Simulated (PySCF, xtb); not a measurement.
MoOF4, SMILES [O]=[Mo]([F])([F])([F])[F], multiplicity 1, as a trigonal bipyramid with the oxygen axial (C3v) at both levels. The known gas-phase molecule is a square pyramid (C4v), which was not run here, so these wavenumbers belong to another conformer.

Harmonic wavenumbers (cm⁻¹) from GFN2-xTB run with xtb at its own minimum, in rising order: 112, 112, 251, 251, 320, 337, 338, 455, 521, 521, 556, 1043.

Problem. What does PySCF with r2SCAN-D4/def2-SVP give at its own minimum? (The exact figures need the calculation; the answer reports its results.)

Solution. 57, 57, 219, 219, 311, 340, 340, 633, 721, 757, 757, 1031. Paired by order, the mean absolute difference is 85 cm⁻¹ and the zero-point energies are 6.9 and 7.8 kcal/mol.
